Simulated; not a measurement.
Coupled-cluster diagnostics for CdBr2 (the lowest singlet isomer of a short search).

Geometry of the singlet (B3LYP-D4/def2-TZVP):

```
atom   x (Å)   y (Å)   z (Å)
 Cd1   0.000   0.001   0.001
 Br2  -0.650   1.252  -1.972
 Br3   0.649  -1.253   1.972
```

In the def2 sets Cd takes a core potential; there is no spin–orbit coupling. Correlated methods freeze 18 core orbitals; core or outer-core shells of Cd, Br are correlated, in sets that lack core-valence functions. The structure comes from a short search, and lower isomers may exist.

Q: Estimate the CCSD(T) correlation energy, the shares of MP2 and (T), T1 and the reference's ⟨S²⟩ for: charge 0, singlet, own geometry in def2-TZVPP; and the rough time on 4 threads of Arm Neoverse V2 on a shared host.

A: 
```
                          state       basis  correlation (eV)  MP2 share (%)  (T) share (%)     T1  ⟨S²⟩ (pure)  wall time
charge 0, singlet, own geometry  def2-TZVPP           -34.193           98.7            3.0  0.011  0.00 (0.00)       16 s
```
Customary marks for T1 are 0.02 (closed shells), 0.045 (open shells) and about 0.05 (3d metals). T1 stays under 0.02 throughout.
